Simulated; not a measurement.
Geometry optimisation, RKS LDA/def2-SVP.

Input:

```yaml
crystal:
  periodic: [false, false, false]
  atoms:
    - { symbol: O, position_ang: [-0.3679, 1.05, 1.3426] }
    - { symbol: B, position_ang: [0.2422, 0.019, 0.5927] }
    - { symbol: Cl, position_ang: [1.6855, -0.8157, 1.307] }
    - { symbol: C, position_ang: [-0.2257, -0.413, -0.8331] }
    - { symbol: F, position_ang: [-0.6718, -1.7603, -0.8036] }
    - { symbol: H, position_ang: [0.045, 1.9371, 1.0375] }
    - { symbol: H, position_ang: [0.5242, -0.2869, -1.5853] }
    - { symbol: H, position_ang: [-1.1393, 0.2127, -1.1136] }
basis:
  gaussian: { orbitals: def2-SVP }
hamiltonian:
  xc: lda
relax:
  f_tol: 0.015
  max_steps: 40
```

Launched with:

```bash
$ dft run input.yaml --threads 1 --pin off --max-ram 2048MiB --backend cpu --events-out ev --progress --plain --runs-dir out
```

Problem. Where does it end, and by what steps?

Solution. The run converged. The force dipped under the threshold on the way, but the program's further checks kept it going. After 15 steps the energy has fallen by 0.867 eV; Cl3 moved furthest, 0.79 Å.

```tsv
step	energy less start (eV)	largest force component (eV/Å)	accepted
0	0.0000	2.828	yes
1	-0.2144	1.340	yes
2	-0.3148	0.691	yes
3	-0.4060	1.044	yes
4	-0.5289	1.289	yes
5	-0.6033	2.267	yes
6	-0.7713	0.696	yes
7	-0.8044	0.820	yes
8	-0.8538	0.302	yes
9	-0.8577	0.372	yes
10	-0.8653	0.089	yes
11	-0.8657	0.134	yes
12	-0.8667	0.040	yes
13	-0.8669	0.009	yes
14	-0.8670	0.017	yes
15	-0.8670	0.006	yes
```

```xyz
8
Properties=species:S:1:pos:R:3
O 0.296 1.241 1.155
B 0.342 -0.010 0.664
Cl 1.110 -1.231 1.646
C -0.261 -0.389 -0.738
F -0.124 -1.701 -1.070
H -0.143 1.884 0.566
H 0.219 0.253 -1.524
H -1.347 -0.105 -0.754
```

The run took 66 s on 1 thread of Arm Neoverse N1, on a shared host, peak memory 0.17 GiB.
